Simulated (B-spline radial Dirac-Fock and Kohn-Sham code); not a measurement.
Calculated with an atomic code on a B-spline grid, using Dirac-Fock energy differences between relaxed states, corrected for Breit and QED terms. Free neutral atoms up to Cf, the lines Kα1, Kβ1, Lα1, Lβ1, Lβ2, Lγ1, Lℓ and Mα1 where both subshells are closed (so no Lα of most 3d metals and no Mα of most lanthanides); Na, Y were not searched.

Q: Te Lα1 is computed at 3770.1 eV. Which of the searched lines of other elements lie within 63 eV and could overlap it in an energy-dispersive spectrum?

A: Cs Lℓ at 3792.3 eV (+22); Cf Mα1 at 3726.9 eV (-43); Cd Lγ1 at 3719.0 eV (-51); In Lβ2 at 3715.7 eV (-54).
